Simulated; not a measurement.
Reactions of CH$_{8}$ClNOSi$_{2}$ (`CO[SiH2]N[SiH2]Cl`).

Computed with an electronic-structure code on PBE0-D4/def2-TZVP structures; ΔE is electronic, products minus reactants. CBS: MP2 limit from def2 TZ/QZ plus the TZ coupled-cluster correction, frozen cores. This one scheme is used for every species. DFT in def2-TZVPP. Triplets are unrestricted, without spin–orbit coupling. For Ge outer-core shells are correlated without core-valence functions, which leaves a few kJ/mol of doubt a bond. Scalar relativity is left out up to krypton. Each species was taken in one conformer, which may not be the lowest.

```csv
reaction,r2SCAN-D4 (kJ/mol)
`CO[SiH2]N[SiH2]Cl` + H–F → `F[SiH2]N[SiH2]Cl` + CH₃OH,-42
`CO[SiH2]N[SiH2]Cl` + `[SH][GeH2][Cl]` → `Cl[SiH2][S][GeH2][Cl]` + `CO[SiH2]N`,3
`CO[SiH2]N[SiH2]Cl` + H₂ → `[SiH3]N[SiH2]Cl` + CH₃OH,96
`CO[SiH2]N[SiH2]Cl` → `[CH2]` (triplet) + `O[SiH2]N[SiH2]Cl`,361
`CO[SiH2]N[SiH2]Cl` + H₂O → `O[SiH2]N[SiH2]Cl` + CH₃OH,2
`CO[SiH2]N[SiH2]Cl` + H–F → `CO[SiH2]N[SiH2]F` + HCl,-40
`CO[SiH2]N[SiH2]Cl` + `C=CC#N` → `CO[SiH2]C#N` + `C=CN[SiH2]Cl`,69
`CO[SiH2]N[SiH2]Cl` + CH₄ → `C[SiH2]N[SiH2]Cl` + CH₃OH,114
`CO[SiH2]N[SiH2]Cl` + `[CH3][Al]([CH3])[F]` → `CO[SiH2]N[SiH2]F` + `[CH3][Al]([CH3])[Cl]`,-19
`CO[SiH2]N[SiH2]Cl` + `O[SiH2][AlH2]` → `[AlH2][SiH2]Cl` + `CO[SiH2]N[SiH2]O`,-12
```

Problem. Give the CCSD(T)/CBS values in the same order. (Estimate.)

Solution. The calculation gave: -37, 4, 94, 381, 6, -37, 71, 113, -19, -10 kJ/mol.

Largest T1 diagnostic: 0.014, for `C=CC#N`.

Wall times of runs on species here (2 to 15 atoms): PBE0-D4/def2-TZVPP single point (24 runs), 0.05 to 15 s each on 2 to 4 threads, plus one NVIDIA H100 GPU for 4 of the runs; PBE0-D4/def2-TZVP vibrational analysis (18 runs), 0.15 s to 4.1 min each on 2 to 4 threads. They ran on various AMD EPYC, Arm Neoverse and Intel Xeon processors (where recorded). Some hosts and some GPUs were shared with other jobs. The program was a development build.
